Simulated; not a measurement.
Reactions of `[F][GeH2][SiH2]Cl`.

Computed with an electronic-structure code on PBE0-D4/def2-TZVP structures; ΔE is electronic, products minus reactants. CCSD(T)/CBS adds triple-zeta CCSD(T) − MP2 to the extrapolated MP2 energy (def2 sets, frozen cores). This one scheme is used for every species. Functionals use def2-TZVPP. For Ge outer-core shells are correlated without core-valence functions, which leaves a few kJ/mol of doubt a bond. Scalar relativity is left out up to krypton. One conformer a species, not always the lowest. Close contacts that the SMILES don't draw, and that count in the energies: Cl···B 2.10 Å in `B[SiH2][SiH2][SiH2]Cl`.

```csv
reaction,PBE-D4 (eV),B2PLYP (eV),CCSD(T)/CBS(def2) (eV)
`[F][GeH2][SiH2]Cl` + CH₄ → `[CH3][GeH2][F]` + `[SiH3]Cl`,0.29,0.14,0.13
`[F][GeH2][SiH2]Cl` + `CCO` → `CCO[SiH2]Cl` + `[F][GeH3]`,-0.84,-1.10,-1.06
`[F][GeH2][SiH2]Cl` + H₂S → `[F][GeH2][SH]` + `[SiH3]Cl`,-0.40,-0.52,-0.48
`[F][GeH2][SiH2]Cl` + `O[SiH2]S[SiH2][SiH3]` → `[F][GeH2][SiH2][SiH3]` + `O[SiH2]S[SiH2]Cl`,-0.24,-0.24,-0.24
`[F][GeH2][SiH2]Cl` + HCl → `Cl[SiH2][GeH2][Cl]` + H–F,-0.24,-0.17,-0.28
`[F][GeH2][SiH2]Cl` + `F[SiH]([SiH3])C[SiH3]` → `F[SiH]([SiH3])[SiH2]Cl` + `[F][GeH2][CH2][SiH3]`,0.23,0.23,0.20
`[F][GeH2][SiH2]Cl` + `B[SiH2][SiH3]` → `B[SiH2][SiH2][SiH2]Cl` + `[F][GeH3]`,-0.36,-0.06,-0.17
`[F][GeH2][SiH2]Cl` + `BO` → `B[O][GeH2][F]` + `[SiH3]Cl`,-0.12,-0.38,-0.33
`[F][GeH2][SiH2]Cl` + NH₃ → `[NH2][GeH2][F]` + `[SiH3]Cl`,-0.01,-0.22,-0.18
`[F][GeH2][SiH2]Cl` + `[NH2][GeH3]` → `[NH2][GeH2][SiH2]Cl` + `[F][GeH3]`,-0.02,-0.02,-0.04
```

Largest T1 diagnostic: 0.014, for `B[SiH2][SiH3]`.

Wall times of runs on species here (2 to 14 atoms): PBE-D4/def2-TZVPP single point (26 runs), 0.2 to 6.5 s each on 2 to 4 threads, plus one NVIDIA H100 GPU for one of the runs; PBE0-D4/def2-TZVP vibrational analysis (19 runs), 1.2 s to 5.1 min each on 2 to 4 threads. They ran on various AMD EPYC, Arm Neoverse and Intel Xeon processors (where recorded). Some hosts and some GPUs were shared with other jobs. The program was a development build.
